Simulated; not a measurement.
Input:

Input:
```yaml
crystal:
  periodic: [false, false, false]
  atoms:
    - {symbol: N, position_ang: [-0.00000000, -0.00000000, -1.25788699]}
    - {symbol: C, position_ang: [-0.00000000, -0.00000000, -0.07148921]}
    - {symbol: O, position_ang: [0.00000000, 0.00000000, 1.15426802]}
basis:
  gaussian:
    orbitals: STO-3G
total_charge: -1
magnetization: {spin_polarized: false}
correlation: {method: fci, electrons: outside_noble_gas}
```

Q: What final total energy does it print?

A: -165.00659 Eh (FCI/STO-3G). The basis has 15 functions.
